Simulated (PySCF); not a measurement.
## Frontier levels across methods

C₂H₄BP.
Cartesian coordinates in Å at the PBE0-D3(BJ)/def2-SVP level; atoms count from 1:
```
atom  x, y, z in Å
C1     2.1435   -0.4314   -0.1899
C2     1.0224    0.0487   -0.1438
B3    -0.3719    0.6246   -0.0670
P4    -1.8875   -0.4365   -0.3986
H5     3.1344   -0.8476   -0.2316
H6    -0.5362    1.8135    0.0677
H7    -1.5741   -1.6635    0.2430
H8    -2.8229    0.0898    0.5307
```

Basis pcSseg-2 throughout (PySCF), one geometry. Geometry: PBE0-D3(BJ)/def2-SVP, one conformer, isolated molecule.

How do the orbital energies, the gap and the dipole change with the method?

```tsv
method	kind	HOMO (eV)	LUMO (eV)	gap (eV)	μ (D)	SCF cycles
BLYP	GGA	-6.15	-2.99	3.16	0.94	16
B97-D	GGA	-6.25	-3.00	3.25	0.97	14
OPBE	GGA	-6.31	-3.08	3.23	1.00	15
PBE	GGA	-6.32	-3.17	3.15	0.97	16
KT2	GGA	-6.33	-3.14	3.19	0.98	16
KT3	GGA	-6.34	-3.09	3.25	0.96	16
BP86	GGA	-6.40	-3.24	3.16	0.97	15
LDA	LDA	-6.44	-3.38	3.06	0.99	15
B3LYP	global hybrid	-7.15	-2.48	4.67	0.97	13
HF	Hartree–Fock	-9.72	1.15	10.87	1.20	12
```

The HOMO spans 3.57 eV, from BLYP down to HF, and the gap runs from 3.06 eV (LDA) to 10.87 eV (HF). Over the methods BLYP (0 %), B97-D (0 %), OPBE (0 %), PBE (0 %), KT2 (0 %), KT3 (0 %), BP86 (0 %), LDA (0 %), B3LYP (20 %), HF (100 %), a straight line through the gap against the share of exact exchange rises by 0.77 eV for each 10 % (correlation coefficient 1.000). The dipole ranges from 0.94 D (BLYP) to 1.20 D (HF). This basis has no diffuse functions.

Time and hardware: 10 timed runs behind this (inputs of 8 atoms) took 14 to 32 s of wall time each (median 31 s), on one thread of Arm Neoverse N1. Among them: HF/pcSseg-2 NMR shielding, 14 s; LDA/pcSseg-2 NMR shielding, 25 s; BP86/pcSseg-2 NMR shielding, 31 s; OPBE/pcSseg-2 NMR shielding, 31 s; BLYP/pcSseg-2 NMR shielding, 32 s; KT3/pcSseg-2 NMR shielding, 32 s. Each time covers all that its run computed. The hosts were shared, so the times are rough.
